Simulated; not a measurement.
Problem. Coulomb parameter of the 5f shell of the plutonium ion Pu+ in the model configuration [Rn] 5f4 6d2 7s1, as a second difference U = [E(n + 0.5) + E(n - 0.5) - 2 E(n)] / (0.5)^2 with all orbitals relaxed. "Bare": the charge of the atom changes with n. "Screened": the 6d shell takes up the change at fixed total charge, which measures U(5f,5f) + U(6d,6d) - 2 U(5f,6d). Calculated with a radial shooting solver on a logarithmic mesh with Libxc functionals: Dirac Kohn-Sham, PBE, spin-unpolarised, spherical densities, point nucleus; open shells are shared between the two j in proportion to 2j + 1. Estimate both.

Solution. U(bare) = 11.897 eV, U(screened by 6d) = 2.576 eV, against the Slater integral F0(5f,5f) = 19.258 eV with frozen orbitals.

Run times: 5 timed runs behind this took 0.24 to 0.27 s of wall time each (median 0.25 s), on one thread (processor not recorded).
